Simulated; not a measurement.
Reactions of C2H9NSi (`CNC[SiH3]`).

Gas-phase electronic energies from the program, PBE0-D4/def2-TZVP geometries. CCSD(T)/CBS is the MP2 limit (def2-TZVPP, def2-QZVPP) plus CCSD(T) − MP2 in def2-TZVPP, frozen cores. This one scheme is used for every species, atoms too. For atomizations the MP2-based limit and the directly extrapolated one differ by several kJ/mol either way, and by 10 to 25 for some Ge, Se and Sn compounds, so smaller differences from it don't rank the levels. No spin–orbit coupling; open shells (•) take unrestricted orbitals. Spin–orbit coupling would lower the free atoms: a little for C, Si. Elements past krypton have def2 core potentials. Bonds to Te are less sure, by a few kJ/mol each and by 10 to 20 or more in all where they break to atoms, as the def2 sets lack core-valence functions. Each species was taken in one conformer, which may not be the lowest.

Task: Order these by ΔE at CCSD(T)/CBS, lowest first. (Best estimate.)
A. `CNC[SiH3]` + `NC[SiH2]S` → `NC[SiH2]S[SiH3]` + `CNC`
B. `CNC[SiH3]` + `C=CCl` → `[SiH3]C/C=C/Cl` + CH₃NH₂
C. `CNC[SiH3]` + H₂Te → `CNC[TeH]` + SiH₄
D. `CNC[SiH3]` + `O[SiH2][NH][AlH2]` → `[AlH2][NH][SiH2]O[SiH3]` + `CNC`
E. `CNC[SiH3]` → 2 C• + 9 H• + N• + Si•
F. `CNC[SiH3]` → `[CH2]` (triplet) + `CN[SiH3]`

Result: D (-117.7 kJ/mol), A (-75.3 kJ/mol), B (-43.6 kJ/mol), C (+17.6 kJ/mol), F (+351.7 kJ/mol), E (+4510.5 kJ/mol).

Largest T1 diagnostic: 0.012, for Si•.

Wall-clock times of runs on species here (3 to 14 atoms): PBE0-D4/def2-TZVPP single point (14 runs), 0.25 to 5.5 s each on 2 to 4 threads, plus one NVIDIA H100 GPU for one of the runs; PBE0-D4/def2-TZVP vibrational analysis (11 runs), 1.5 s to 2.8 min each on 2 to 4 threads. They ran on various AMD EPYC, Arm Neoverse and Intel Xeon processors (where recorded). Some hosts and some GPUs were shared, and the program was a development build.
